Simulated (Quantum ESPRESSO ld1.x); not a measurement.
Task: These are the eigenvalues of the occupied orbitals of an atom or ion with whole-number occupations (hartree). All-electron calculation, Dirac Kohn-Sham, PW91, spin-unpolarised, spherical densities, point nucleus. Program: ld1.x of Quantum ESPRESSO 7.5.

| orbital | eigenvalue |
|---|---|
| 1s1/2 | -5326.5051 |
| 2s1/2 | -1097.4162 |
| 2p1/2 | -1063.2807 |
| 2p3/2 | -847.9259 |
| 3s1/2 | -346.8367 |
| 3p1/2 | -331.6262 |
| 3p3/2 | -280.2735 |
| 3d3/2 | -257.5516 |
| 3d5/2 | -247.6764 |
| 4s1/2 | -147.7548 |
| 4p1/2 | -140.8361 |
| 4p3/2 | -125.0413 |
| 4d3/2 | -114.6212 |
| 4d5/2 | -111.6343 |
| 4f5/2 | -98.8343 |
| 4f7/2 | -97.9134 |

Which element is it, and in what charge state? The configuration may be excited. Open shells, if any, are shared by 2j + 1.

Result: Z = 100, fermium, charge +50: Fm50+ in [Kr] 4d10 4f4. The list shows which subshells hold electrons but not how many an open one holds; the 1s level, -5326.5 hartree, gives Z - s = 103.2 by -(Z - s)^2/2, which with screening and relativity narrows Z to a few neighbours, and the depths of the outer levels then fix element, charge and occupations together.

Run time: the run behind this took 1.4 s of wall time on one thread (processor not recorded).
